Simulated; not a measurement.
System: difluoro(dimethyl)silane, C2H6F2Si, charge 0, multiplicity 1. 
Coordinates optimised at B3LYP-D3(BJ)/def2-TZVP:
SMILES: C[Si](F)(F)C
```xyz
11

Si     0.0009     0.0310    -0.0062
F      0.0726     1.2283     1.0557
F     -0.0176     0.7265    -1.4492
C     -1.5897    -0.8810     0.2337
C      1.5371    -0.9873     0.1424
H     -2.4411    -0.2061     0.1292
H     -1.6335    -1.3313     1.2275
H     -1.6958    -1.6782    -0.5048
H      1.6080    -1.4415     1.1328
H      1.5457    -1.7885    -0.5995
H      2.4249    -0.3716    -0.0129
```
Charge 0, spin multiplicity 1.

Wanted: vertical ionisation energy (to the doublet state of charge +1; each state is the SCF solution reached for its spin), in eV. Valence correlation only, unless marked. UHF or UKS for open shells. No spin-orbit coupling. Non-relativistic. CBS(X,Y): correlation extrapolated as X^-3; Hartree-Fock from the larger set. [CCSD(T)-MP2]/basis is that difference in the basis named.

Level to compare with: RI-MP2/CBS(aug-cc-pV(T+d)Z,aug-cc-pV(Q+d)Z)+[CCSD(T)-MP2]/aug-cc-pV(T+d)Z, 11.65 eV. It is a level with limits of its own, and the differences hold the functionals' basis error too.

### Question
Rank these functionals by how close they come to RI-MP2/CBS(aug-cc-pV(T+d)Z,aug-cc-pV(Q+d)Z)+[CCSD(T)-MP2]/aug-cc-pV(T+d)Z, closest first: B3LYP/def2-TZVPD; wB97M-V/def2-TZVPD; r2SCAN/def2-TZVPD.

### Answer
wB97M-V/def2-TZVPD (range-separated hybrid meta-GGA with VV10, 11.36 eV, difference -0.29), B3LYP/def2-TZVPD (global hybrid, 11.15 eV, difference -0.50), r2SCAN/def2-TZVPD (meta-GGA, 10.93 eV, difference -0.72)
